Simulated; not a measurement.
Correlation energies from several functionals, in hartree. Species: Ra+ [Rn] 7s1; Xe [Xe]; Br12+ [Ar] 3d5; Mc [Rn] 5f14 6d10 7s2 7p3. Calculated with a radial shooting solver on a logarithmic mesh with Libxc functionals: non-relativistic Kohn-Sham, exchange-only PBE, spin-polarised, spherical densities, point nucleus. Every spin shell is full or empty, so the densities are truly spherical. Functionals are evaluated on that one density, not self-consistently.

functional      Ra+       Xe    Br12+       Mc
PW92        -9.1456  -5.1759  -2.3136  -12.514
VWN5        -9.1818  -5.1978  -2.3244  -12.562
PZ          -9.1564  -5.1765  -2.3014  -12.532
PBEsol      -6.0428  -3.2926  -1.2942  -8.4569
LYP         -4.7311  -2.7444  -1.1369  -6.3883
P86         -6.0762  -3.3055  -1.3155  -8.5126
PW91        -5.7948  -3.1443  -1.2456  -8.1330
OP (B88)    -4.6411  -2.6643  -1.1207  -6.3034
Tao-Mo      -5.2848  -2.8153  -1.0661  -7.4813

Cost: 4 timed runs behind this took 0.09 to 0.25 s of wall time each, on one thread (processor not recorded).
